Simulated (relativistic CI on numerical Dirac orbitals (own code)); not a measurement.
## What each ingredient does to the levels of Rn L

Base calculation: Dirac-Coulomb-Breit CI, KLI orbitals optimised for each configuration, a model potential for QED, unscaled Slater integrals.

Configuration list (outside the closed core [Ar] 3d10): 4s2.4p6.4d, 4s2.4p6.4f, 4s2.4p5.4d2, 4s2.4p5.4d.4f, 4s.4p6.4d2, 4s.4p6.4d.4f, 4s2.4p6.5s, 4s2.4p6.5p, 4p6.4d3, 4p5.4d4, 4p5.4d3.4f, 4s.4p6.4f2, 4s.4p5.4f3, 4p6.4f3. Double excitations out of closed p, d and f shells are left out; levels of such configurations are missing from the list, as are those of other unlisted configurations, and high levels can miss mixing partners.

The lowest level and the first level of each name with at least 55 % of one term (blank where a level has no safe partner in the second run):

| Level | Base (eV) | Shift (eV) |
| --- | --- | --- |
| 4s2.4p6.4d 2D_3/2 | 0.000 | 0.000 |
| 4s2.4p6.4d 2D_5/2 | 42.792 | +0.034 |
| 4s2.4p5.4d2 4D°_1/2 | 198.356 | -2.056 |
| 4s2.4p5.4d2 4G°_9/2 | 239.830 | -1.597 |
| 4s2.4p5.4d2 2H°_11/2 | 245.463 | -1.519 |
| 4s2.4p5.4d2 2G°_9/2 | 255.676 | -1.906 |
| 4s2.4p5.4d2 2P°_1/2 | 279.023 | -1.893 |
| 4s2.4p5.4d2 4G°_11/2 | 282.526 | -1.502 |
| 4s2.4p6.4f 2F°_5/2 | 302.912 | -2.009 |
| 4s2.4p5.4d.4f 4G_5/2 | 470.152 |  |
| 4s2.4p5.4d.4f 4D_1/2 | 482.656 |  |

At this charge energies of transitions that change n are usually good to better than 1 %, and those within a shell (Δn = 0) to a few per cent.

(1) One thing was changed in a second run, which moved the levels as shown. Which?
A. QED terms removed
B. only the first 3 configurations
C. Breit term removed

## Answers

(1) B. Only the first 3 configurations. With fewer configurations the levels that remain lose their mixing partners.

LS names give the leading component of a level, which can be under half, so a name can repeat, a term be missing and a line seem to break the LS rules.

Time and hardware: of two timed runs behind this, the shorter took 0.22 s of wall time and the longer 2.6 s, on one thread of Arm Neoverse N1. The hosts were shared, so the times are rough.
